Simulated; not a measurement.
Reactions of CH$_{3}$Cl$_{3}$Sn, SMILES `[CH3][Sn]([Cl])([Cl])[Cl]`.

Gas-phase electronic energies from the program, PBE0-D4/def2-TZVP geometries. CCSD(T)/CBS is the MP2 limit (def2-TZVPP, def2-QZVPP) plus CCSD(T) − MP2 in def2-TZVPP, frozen cores. This one scheme is used for every species. Functionals use def2-TZVPP. def2 core potentials past Kr. For I, In, Sn outer-core shells are correlated without core-valence functions, which leaves a few kJ/mol of doubt a bond. Scalar relativity is left out up to krypton. Each species was taken in one conformer, which may not be the lowest.

| reaction | MP2/CBS(def2) (kJ/mol) | ωB97X-V (kJ/mol) | CCSD(T)/CBS(def2) (kJ/mol) |
| --- | --- | --- | --- |
| `[CH3][Sn]([Cl])([Cl])[Cl]` + tert-butylamine → `CC(C)(C)[NH][Sn]([Cl])([Cl])[Cl]` + CH₄ | -21 | -13 | -17 |
| `[CH3][Sn]([Cl])([Cl])[Cl]` + `[NH2][ZnH]` → `C[NH][ZnH]` + `[Cl][SnH]([Cl])[Cl]` | 111 | 91 | 103 |
| `[CH3][Sn]([Cl])([Cl])[Cl]` + `C#CBCO` → `C#[C][Sn]([Cl])([Cl])[Cl]` + `CBCO` | 53 | 49 | 50 |
| `[CH3][Sn]([Cl])([Cl])[Cl]` + `S[SiH](Cl)Cl` → `CS[SiH](Cl)Cl` + `[Cl][SnH]([Cl])[Cl]` | 62 | 51 | 59 |
| `[CH3][Sn]([Cl])([Cl])[Cl]` + `CC(C)[NH][InH][Cl]` → `CC(C)[NH][Sn]([Cl])([Cl])[Cl]` + `[CH3][InH][Cl]` | 27 | 24 | 27 |
| `[CH3][Sn]([Cl])([Cl])[Cl]` + `C#N` → `N#[C][Sn]([Cl])([Cl])[Cl]` + CH₄ | 6 | 2 | 4 |
| `[CH3][Sn]([Cl])([Cl])[Cl]` + `FC(F)(F)CI` → `F[C](F)(F)[Sn]([Cl])([Cl])[Cl]` + `CCI` | 82 | 74 | 78 |
| `[CH3][Sn]([Cl])([Cl])[Cl]` + `BC` → `[CH3][Sn]([CH3])([Cl])[Cl]` + `BCl` | -4 | 3 | -2 |
| `[CH3][Sn]([Cl])([Cl])[Cl]` + `CBCF` → `[F][Sn]([Cl])([Cl])[Cl]` + `CBCC` | -84 | -78 | -81 |
| `[CH3][Sn]([Cl])([Cl])[Cl]` + `CC[N](C)[AlH2]` → `CC[N](C)[Sn]([Cl])([Cl])[Cl]` + `[CH3][AlH2]` | 88 | 91 | 89 |

Largest T1 diagnostic: 0.016, for `[NH2][ZnH]`.

Wall-clock times of runs on species here (3 to 19 atoms): PBE0-D4/def2-TZVPP single point (29 runs), 0.25 to 12 s each on 2 to 6 threads, plus one NVIDIA H100 GPU for 6 of the runs; PBE0-D4/def2-TZVP vibrational analysis (27 runs), 1.7 s to 8.4 min each on 2 to 5 threads, plus one NVIDIA H100 GPU for 4 of the runs. They ran on various AMD EPYC, Arm Neoverse and Intel Xeon processors (where recorded). Some hosts and some GPUs were shared, and the program was a development build.
